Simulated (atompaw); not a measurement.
# Pseudopotential generation for Ti (Z = 22): PAW (atompaw), LDA (PW92), scalar-relativistic.

The input file (atompaw 4.2.0.5):

```
Ti 22
LDA-PW scalarrelativistic loggrid 1500 logderivrange -7 5 301
4 4 3 0 0 0
4 1 0
3 2 2
0 0 0
c
c
v
v
c
v
v
v
2
1.75 1.25 1.55 1.60
n
n
y
0.25
n
custom rrkj gramschmidtortho sinc
3 1 ultrasoft
1.20
1.65
1.15
1.75
1.75
1.75
PWSCFOUT
UPFDX 0.0125d0 UPFXMIN -7.d0 UPFZMESH 22.d0
END
```

Command:

```bash
atompaw < Ti.input > Ti.log
```

Output (summary file):

```
[... start of the log left out ...]
   Valence                  :     -179.44689823296591

 PAW parameters:
       lmax =            2
         rc =    1.7593809629146973
        irc =         1034
   rc_shape =    1.2574170005185898
    rc_vloc =    1.5559310810407270
    rc_core =    1.6077642859252728
   Vloc: Non norm-conserving form with l= 3;e=   1.0000E+00
   Projector type: RRKJ pseudization + Gram-Schmidt ortho.
   Sinc^2 compensation charge shape zeroed at   1.2574E+00

 Number of basis functions     6
 No.   n  nodes  l      Energy         Cp coeff         Occ
  1    3    2    0   -0.4576570E+01  0.1000000E+01  0.2000000E+01
  2    4    3    0   -0.3376401E+00 -0.7046417E-01  0.2000000E+01
  3    3    1    1   -0.2851022E+01  0.1000000E+01  0.6000000E+01
  4    4    2    1   -0.1128556E+00  0.3075871E+01  0.0000000E+00
  5    3    0    2   -0.3281098E+00  0.1000000E+01  0.2000000E+01
  6  999    1    2    0.2500000E+00  0.5074484E-02  0.0000000E+00

 Eigenvalues of overlap operator (in the basis of projectors):
    1       -1.00437543E+02
    2        2.02126292E-01
    3        1.76938314E+00
    4        3.24146906E+00
    5        6.60298471E+00
    6        2.12683401E+01

The overlap operator has at least one negative eigenvalue!
It might be not positive definite...
Program is stopping.
This probably means that your projectors are too similar
or that your PAW basis is incomplete.
Advice: try to change your input parameters (f.i. : reference energies).
```

The run stopped because the overlap operator built from these waves and projectors is not positive definite.

The run took about 2.6 s on one core of a shared server CPU.
